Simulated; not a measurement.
A set of 12 reactions (redistribution), with CCSD(T)/CBS values in kJ/mol:

| reaction | ΔE |
| --- | --- |
| `[OH][Al]([SH])[O][SiH3]` + `[NH2][Ta]([OH])([OH])=[S]` → `[NH2][Al]([SH])[O][SiH3]` + `[OH][Ta]([OH])([OH])=[S]` | -2.8 |
| `C[SiH](N)O[SiH3]` + `[SH][Hf]([Cl])([Cl])[Cl]` → `C[SiH](S)O[SiH3]` + `[NH2][Hf]([Cl])([Cl])[Cl]` | 14.5 |
| `F[SiH2][TeH]` + `[SiH3][Ga]([Cl])[Cl]` → `[SiH3][SiH2][TeH]` + `[F][Ga]([Cl])[Cl]` | 87.0 |
| `[CH3][Al]([OH])[O][SiH3]` + `BC(C)=S` → `BC([SiH3])=S` + `C[O][Al]([CH3])[OH]` | 193.9 |
| `CN[BH][AlH2]` + `C[NH][GeH3]` → `CN[BH][GeH3]` + `C[NH][AlH2]` | -131.4 |
| `N[BH][Al]([Cl])[Cl]` + `[SiH3][SiH2]Cl` → `NB[SiH2]Cl` + `[SiH3][Al]([Cl])[Cl]` | -11.0 |
| `[SiH3][SiH]1CO1` + `O[Si](O)(Cl)[SiH2]Cl` → `Cl[SiH2][SiH]1CO1` + `O[SiH](O)[SiH2]Cl` | 31.7 |
| `BNBN[SiH3]` + `CNB[SiH3]` → `BNBNC` + `[SiH3]BN[SiH3]` | 18.8 |
| `COC(=N)[SiH2]F` + `C#[C][SnH3]` → `C#C[SiH2]F` + `CO[C](=N)[SnH3]` | 5.7 |
| `C[S][InH2]` + `[F][AlH][CH2]CCl` → `ClC[CH2][InH2]` + `C[S][AlH][F]` | -13.0 |
| `FB(F)[CH2][SbH2]` + `CBCl` → `FB(F)Cl` + `CB[CH2][SbH2]` | 15.5 |
| `C[SiH2]C` + `[CH3][SnH2][GaH2]` → `C[SiH2][GaH2]` + `[CH3][SnH2][CH3]` | 55.9 |

Program: an electronic-structure code. Geometries: PBE0-D4/def2-TZVP. ΔE: electronic, gas phase. CCSD(T)/CBS adds triple-zeta CCSD(T) − MP2 to the extrapolated MP2 energy (def2 sets, frozen cores). This one scheme is used for every species. DFT in def2-TZVPP. Elements past krypton have def2 core potentials. For Ga, Ge, Hf, In, Sb, Sn, Ta, Te outer-core shells are correlated without core-valence functions, which leaves a few kJ/mol of doubt a bond. Scalar relativity is left out up to krypton. Each species was taken in one conformer, which may not be the lowest. Close contacts that the SMILES don't draw, and that count in the energies: S···B 2.13 Å in `BC(C)=S`; S···B 2.10 Å in `BC([SiH3])=S`; In···Cl 2.94 Å in `ClC[CH2][InH2]`.

(1) Give the mean, mean absolute and largest difference (level minus CCSD(T)/CBS, kJ/mol) for: PBE-D4, r2SCAN-D4, ωB97X-V, ωB97M-V, PBE, r2SCAN, PBE0, HF/def2-TZVPP, MP2/def2-TZVPP, SCS-MP2/def2-TZVPP, CCSD/def2-TZVPP, CCSD(T)/def2-TZVPP, HF/def2-QZVPP, SCS-MP2/def2-QZVPP. (Estimate.)

The largest T1 diagnostic in the set is 0.020, for `[OH][Ta]([OH])([OH])=[S]` (customary mark 0.02).

CCSD(T)/CBS is a level of theory with its own doubt, and the functionals carry their triple-zeta basis error, so these figures describe this set and don't rank the functionals.

## Answers

(1) Computed: 
```json
{"level": "PBE-D4", "mean": "-1.8", "mean absolute": "4.2", "largest": "-12.0"}
{"level": "r2SCAN-D4", "mean": "0.2", "mean absolute": "2.7", "largest": "5.8"}
{"level": "ωB97X-V", "mean": "0.1", "mean absolute": "3.4", "largest": "-7.2"}
{"level": "ωB97M-V", "mean": "1.1", "mean absolute": "2.3", "largest": "4.8"}
{"level": "PBE", "mean": "-1.1", "mean absolute": "3.8", "largest": "-11.2"}
{"level": "r2SCAN", "mean": "0.3", "mean absolute": "2.7", "largest": "6.2"}
{"level": "PBE0", "mean": "0.4", "mean absolute": "2.8", "largest": "9.8"}
{"level": "HF/def2-TZVPP", "mean": "5.3", "mean absolute": "7.5", "largest": "16.3"}
{"level": "MP2/def2-TZVPP", "mean": "0.4", "mean absolute": "2.2", "largest": "6.3"}
{"level": "SCS-MP2/def2-TZVPP", "mean": "0.6", "mean absolute": "1.8", "largest": "-6.0"}
{"level": "CCSD/def2-TZVPP", "mean": "0.5", "mean absolute": "1.9", "largest": "-6.1"}
{"level": "CCSD(T)/def2-TZVPP", "mean": "-0.3", "mean absolute": "1.8", "largest": "-7.9"}
{"level": "HF/def2-QZVPP", "mean": "5.4", "mean absolute": "7.7", "largest": "17.8"}
{"level": "SCS-MP2/def2-QZVPP", "mean": "0.8", "mean absolute": "1.6", "largest": "4.9"}
```

Wall times of runs on species here (4 to 14 atoms): PBE-D4/def2-TZVPP single point (48 runs), 1.1 to 6 s each on 2 to 4 threads, plus one NVIDIA H100 GPU for 2 of the runs; r2SCAN-D4/def2-TZVPP single point (48 runs), 1.7 to 12 s each on 2 to 4 threads, plus one NVIDIA H100 GPU for 2 of the runs; wB97X-V/def2-TZVPP single point (48 runs), 2.6 to 19 s each on 2 to 4 threads, plus one NVIDIA H100 GPU for 2 of the runs; wB97M-V/def2-TZVPP single point (48 runs), 3 to 28 s each on 2 to 4 threads, plus one NVIDIA H100 GPU for 2 of the runs; PBE0-D4/def2-TZVP relaxation (48 runs), 6.5 s to 6.5 min each on 2 to 4 threads, plus one NVIDIA H100 GPU for 5 of the runs; PBE0-D4/def2-TZVP vibrational analysis (37 runs), 17 s to 4.4 min each on 2 to 4 threads, plus one NVIDIA H100 GPU for 2 of the runs. They ran on various AMD EPYC, Arm Neoverse and Intel Xeon processors (where recorded). Some hosts and some GPUs were shared, and the program was a development build.
